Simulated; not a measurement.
Species: Np II. Configuration: [Rn] 5f4 7s2 (not the ground configuration). All-electron calculation, non-relativistic Kohn-Sham, LDA (Slater exchange, Perdew-Wang correlation), spin-unpolarised, spherical densities, point nucleus; relativity is left out, which matters for an element this heavy. Program: a radial shooting solver on a logarithmic mesh with Libxc functionals.

X-ray form factor f0, the Fourier transform of the density (f0(0) = 92):

sin(theta)/lambda (1/angstrom)  f0 (electrons)
0.05                                    90.420
0.1                                     86.659
0.15                                    82.205
0.2                                     77.674
0.25                                    73.223
0.3                                     68.989
0.4                                     61.543
0.5                                     55.365
0.6                                     50.074
0.8                                     41.495
1                                       35.096
1.25                                    28.923
1.5                                     23.870
2                                       16.919

Time and hardware: the calculation behind this took 0.15 s (wall time) on one thread (processor not recorded).
